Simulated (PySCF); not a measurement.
PySCF input:

```python
from pyscf import gto, scf, dft

mol = gto.M(
    atom='''
    Pb   -0.00000000   -0.00000000   -0.37640212
    S     0.00000000    0.00000000    1.92906087
    ''',
    basis='def2-tzvpd',
    ecp='def2-tzvp',
    charge=0,
    spin=0,
    verbose=4,
)

mf = dft.RKS(mol, xc='m062x').density_fit(auxbasis='def2-universal-jkfit')
mf.grids.level = 4
mf.conv_tol = 1e-9
mf.max_cycle = 100
mf.max_memory = 1500
mf.kernel()
if not mf.converged:
    mf = mf.newton()
    mf.kernel(mf.make_rdm1())
mf.analyze()
```

**Question.** Which total energy does the run end on?

**Answer.** -590.97326 Eh (M06-2X/def2-TZVPD).
